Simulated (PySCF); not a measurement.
Potential energy surface of H3N (cation, charge +1), doublet: map of symmetric stretch and umbrella angle. Scanned: N-H bond length and angle between the N-H bonds and the threefold axis (90 = planar).

Computed with unrestricted MP2 (frozen core)/6-31G*, spherical d (PySCF).

Energy in eV above the lowest grid point; x is the N-H bond length (Å), y the angle between the N-H bonds and the threefold axis (90 = planar) (°).

```
|@@@@@@@@@|
|@@@%%%@@@|
|@%*++*#%@|
|%*===+*#@|
|#+-:-=+*%|
|+-:.::=+#|
|=-. .:-+#|
|=:  ..-=*|
|=:   .-=*|
|-:   .-=*|
|-:   .-=*|
```
Scale: ten equal steps from 0.0 (start of ' ') to 3.6 (end of '@'), in the order ' .:-=+*#%@'; x runs from 0.900 to 1.27, y from 90.0 (bottom) to 130 (top).

Values above 4 eV are shown as the top step.

### Question
Where are the minima of this surface on the grid?

### Answer
Points that lie below all their neighbours on the grid: x = 1.03, y = 90 on the edge of the grid (0.000 eV).
